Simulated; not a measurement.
Species: Ho2+. Configuration: [Xe] 4f11. Calculated with a radial shooting solver on a logarithmic mesh with Libxc functionals: non-relativistic Kohn-Sham, LDA (Slater exchange, Perdew-Wang correlation), spin-unpolarised, spherical densities, point nucleus; relativity is left out, which matters for an element this heavy.

Unscreened Slater integrals over Kohn-Sham orbitals (cm^-1). Empty in this configuration: 5d.

\begin{tabular}{lr}
integral & value \\ \hline
F0(4f,4f) & 257970 \\
F2(4f,4f) & 120120 \\
F4(4f,4f) & 74893 \\
F6(4f,4f) & 53749 \\
F0(4f,5p) & 153890 \\
F2(4f,5p) & 50041 \\
G2(4f,5p) & 25472 \\
G4(4f,5p) & 19593 \\
F0(4f,5s) & 169400 \\
G3(4f,5s) & 27831 \\
F0(4f,4d) & 288730 \\
F2(4f,4d) & 136850 \\
F4(4f,4d) & 86993 \\
G1(4f,4d) & 159990 \\
G3(4f,4d) & 100470 \\
G5(4f,4d) & 71027 \\
F0(4f,5d) & 108370 \\
F2(4f,5d) & 24655 \\
F4(4f,5d) & 11761 \\
G1(4f,5d) & 12185 \\
G3(4f,5d) & 9409.6 \\
G5(4f,5d) & 7045.3 \\
F0(5p,5p) & 126920 \\
F2(5p,5p) & 68151 \\
F0(5p,5s) & 134270 \\
G1(5p,5s) & 91720 \\
F0(5p,4d) & 160520 \\
F2(5p,4d) & 41486 \\
G1(5p,4d) & 10892 \\
G3(5p,4d) & 10672 \\
F0(5p,5d) & 98518 \\
F2(5p,5d) & 46368 \\
G1(5p,5d) & 54330 \\
G3(5p,5d) & 33161 \\
F0(5s,5s) & 143320 \\
F0(5s,4d) & 178110 \\
G2(5s,4d) & 15131 \\
F0(5s,5d) & 101560 \\
G2(5s,5d) & 35954 \\
F0(4d,4d) & 330310 \\
F2(4d,4d) & 167800 \\
F4(4d,4d) & 112210 \\
F0(4d,5d) & 110790 \\
F2(4d,5d) & 18045 \\
F4(4d,5d) & 6956.1 \\
G0(4d,5d) & 3572.2 \\
G2(4d,5d) & 4221.1 \\
G4(4d,5d) & 3458.2 \\
F0(5d,5d) & 83782 \\
F2(5d,5d) & 43095 \\
F4(5d,5d) & 28142 \\
\end{tabular}

Derived for the open shells (J is the average intra-shell exchange parameter used in DFT+U). 4f: F4/F2 = 0.623, F6/F2 = 0.447, J = (286 F2 + 195 F4 + 250 F6)/6435 = 9696 cm^-1.

Timing: the calculation behind this took 0.14 s of wall time on one thread (processor not recorded).
